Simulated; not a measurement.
All-electron atom: Ge+ in [Ar] 3d10 4s2 4d1 (not the ground configuration). Calculated with a radial shooting solver on a logarithmic mesh with Libxc functionals: scalar-relativistic Kohn-Sham, B86b exchange with PBE correlation, spin-polarised, spherical densities, point nucleus; open shells are filled with parallel spins first.

Local quantities along the radius. ELF = 1/(1 + alpha^2) is the electron localisation function; alpha = (tau - tau_W)/tau_unif compares the Pauli kinetic energy density with that of the uniform gas (summed over spins). tau is taken from the large components.

r (bohr)    ELF    alpha
0.002814  1.000  0.01888
0.003783  1.000  0.02008
0.005046  1.000  0.02210
0.006784  0.999  0.02551
0.009048  0.999  0.03103
0.01216   0.998  0.04088
0.01622   0.997  0.05869
0.02181   0.991  0.09634
0.02909   0.968   0.1809
0.03912   0.860   0.4038
0.05217   0.538   0.9258
0.07014   0.294    1.548
0.09355   0.407    1.207
0.1258    0.707   0.6442
0.1678    0.798   0.5036
0.2255    0.573   0.8629
0.3008    0.231    1.822
0.4045    0.464    1.074
0.5394    0.751   0.5754
0.7253    0.738   0.5958
0.9673    0.492    1.016
1.301     0.215    1.909
1.735     0.256    1.705
2.332     0.353    1.355
3.111     0.105    2.918
4.182     0.066    3.753
5.578     0.059    3.985
7.499     0.022    6.627
10        0.003    18.75
13.45     0.000    116.2

On this mesh the ELF has minima near r = 0.070, 0.30, 1.5 bohr, which separate the shells, and maxima near 0.17 (0.80), 0.62 (0.77), 2.3 (0.35).

Self-consistent cycle (total energy in hartree, residual of the potential): 1: -2095.235212, 5e+00; 2: -2097.865978, 2e+00; 3: -2098.604890, 6e-01; 4: -2098.607029, 4e-01; 5: -2098.624248, 2e-01; 6: -2098.635840, 7e-03; 7: -2098.635827, 1e-03; 8: -2098.635826, 6e-04; 9: -2098.635826, 4e-06; 10: -2098.635826, 4e-06; 11: -2098.635826, 4e-07; 12: -2098.635826, 1e-06; 13: -2098.635826, 5e-08; 14: -2098.635826, 1e-08; 15: -2098.635826, 4e-09.

The run behind this needed 0.26 s on one thread of Intel Xeon Platinum 8488C. The host was shared with other jobs, which can slow a run.
